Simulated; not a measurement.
The numbers below are computed, except where a source is named.
Question: Coulomb parameter of the 5d shell of the gold ion Au+ in the model configuration [Xe] 4f14 5d9 6s1, as a second difference U = [E(n + 0.5) + E(n - 0.5) - 2 E(n)] / (0.5)^2 with all orbitals relaxed. "Bare": the charge of the atom changes with n. "Screened": the 6s shell takes up the change at fixed total charge, which measures U(5d,5d) + U(6s,6s) - 2 U(5d,6s). Code: a radial shooting solver on a logarithmic mesh with Libxc functionals. Model: Dirac Kohn-Sham, PBE, spin-unpolarised, spherical densities, point nucleus; open shells are shared between the two j in proportion to 2j + 1. Estimate both.

Answer: U(bare) = 11.614 eV, U(screened by 6s) = 1.256 eV.

Timing: 5 timed runs behind this needed 0.39 to 0.41 s of wall time each (median 0.39 s), on one thread (processor not recorded).
